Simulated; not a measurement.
Results of a calculation; reference values are marked as such.
Effect of the nuclear size on neutral copernicium, [Rn] 5f14 6d10 7s2. Code: a radial shooting solver on a logarithmic mesh with Libxc functionals. Model: Dirac Kohn-Sham, exchange-only LDA, spin-unpolarised, spherical densities, finite nucleus; Fermi nuclear charge, rms radius 6.07 fm. The rms radius is varied about that value; shifts are against it.

rms radius (fm)  total energy shift (eV)  density at nucleus (e/bohr^3)  1s1/2 shift (meV)  2s1/2 shift (meV)  6s1/2 shift (meV)  6p1/2 shift (meV)  7s1/2 shift (meV)  6d5/2 shift (meV)  7p1/2 (empty) shift (meV)
5.3369                              -613                      3.924e+07            -218000             -46600               -232              -30.3              -22.6               9.18                       1.03
5.853                               -183                      3.602e+07             -65200             -13900              -69.3              -9.09              -6.73               2.74                      0.306
6.0716                                 0                      3.482e+07              0.000              0.000              0.000              0.000              0.000              0.000                      0.000
6.6727                               506                       3.19e+07             180000              38400                191               25.2               18.5              -7.58                     -0.841
7.2556                              1000                       2.95e+07             356000              75800                377               50.0               36.6              -15.0                      -1.66

Slopes of the eigenvalues against <r^2> in GHz/fm^2, as finite differences over the two radii next to the reference (eigenvalue slopes, not the field-shift constants of lines): 1s1/2 5780000, 2s1/2 1230000, 6s1/2 6130, 6p1/2 808, 7s1/2 595, 6d5/2 -243, 7p1/2 (empty) -27.0.

Timing: 5 timed runs behind this needed 0.21 s of wall time each, on one thread (processor not recorded).
